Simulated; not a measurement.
Reactions of CH6BClSi (`CB[SiH2]Cl`).

Computed with an electronic-structure code on PBE0-D4/def2-TZVP structures; ΔE is electronic, products minus reactants. CCSD(T)/CBS adds triple-zeta CCSD(T) − MP2 to the extrapolated MP2 energy (def2 sets, frozen cores). This one scheme is used for every species. Double bonds are as drawn, so ΔE can hold a change between cis and trans. Functionals use def2-TZVPP. Elements past krypton have def2 core potentials. For Ge, In outer-core shells are correlated without core-valence functions, which leaves a few kJ/mol of doubt a bond. Scalar relativity is left out up to krypton. One conformer a species, not always the lowest.

```json
{"reaction": "`CB[SiH2]Cl` + `SS` → `SS[SiH2]Cl` + `BC`", "B2PLYP (eV)": "-0.82", "CCSD/CBS(def2) (eV)": "-0.82"}
{"reaction": "`CB[SiH2]Cl` + `[SiH3]N[SiH2]Cl` → `[SiH3]N([SiH2]Cl)[SiH2]Cl` + `BC`", "B2PLYP (eV)": "-0.75", "CCSD/CBS(def2) (eV)": "-0.81"}
{"reaction": "`CB[SiH2]Cl` + H₂ → `[SiH3]Cl` + `BC`", "B2PLYP (eV)": "-0.45", "CCSD/CBS(def2) (eV)": "-0.42"}
{"reaction": "`CB[SiH2]Cl` + `C=C[N]([GeH3])[SiH2]Cl` → `C=CN([SiH2]Cl)[SiH2]Cl` + `C[BH][GeH3]`", "B2PLYP (eV)": "-0.59", "CCSD/CBS(def2) (eV)": "-0.62"}
{"reaction": "`CB[SiH2]Cl` + `CNC(C)C` → `CC(C)N(C)[SiH2]Cl` + `BC`", "B2PLYP (eV)": "-0.85", "CCSD/CBS(def2) (eV)": "-0.86"}
{"reaction": "`CB[SiH2]Cl` + H–F → `CBF` + `[SiH3]Cl`", "B2PLYP (eV)": "-1.88", "CCSD/CBS(def2) (eV)": "-1.75"}
{"reaction": "`CB[SiH2]Cl` + `O[Si](O)(F)F` → `CB[SiH](O)Cl` + `O[SiH](F)F`", "B2PLYP (eV)": "0.10", "CCSD/CBS(def2) (eV)": "0.14"}
{"reaction": "`CB[SiH2]Cl` + `N/C=C/[CH2][AlH2]` → `N/C=C/[SiH2]Cl` + `CB[CH2][AlH2]`", "B2PLYP (eV)": "-1.17", "CCSD/CBS(def2) (eV)": "-1.15"}
{"reaction": "`CB[SiH2]Cl` + `C[CH2][In]([F])[F]` → `CB[SiH2]CC` + `[F][In]([F])[Cl]`", "B2PLYP (eV)": "0.09", "CCSD/CBS(def2) (eV)": "0.07"}
{"reaction": "`CB[SiH2]Cl` + `Cl[SiH2][GeH3]` → `CB[SiH2][SiH2]Cl` + `[Cl][GeH3]`", "B2PLYP (eV)": "0.29", "CCSD/CBS(def2) (eV)": "0.32"}
```

(1) Give the CCSD(T)/CBS values in the same order. (Estimate.)

Largest T1 diagnostic: 0.016, for `[F][In]([F])[Cl]`.

## Answers

(1) Computed: -0.84, -0.83, -0.36, -0.61, -0.88, -1.73, 0.12, -1.13, 0.07, 0.30 eV.

Wall times of runs on species here (2 to 19 atoms): PBE0-D4/def2-TZVPP single point (27 runs), 0.05 to 9 s each on 2 to 4 threads, plus one NVIDIA H100 GPU for 4 of the runs; PBE0-D4/def2-TZVP vibrational analysis (20 runs), 0.15 s to 3.5 min each on 2 to 4 threads, plus one NVIDIA H100 GPU for one of the runs. They ran on various AMD EPYC, Arm Neoverse and Intel Xeon processors (where recorded). Some hosts and some GPUs were shared with other jobs. The program was a development build.
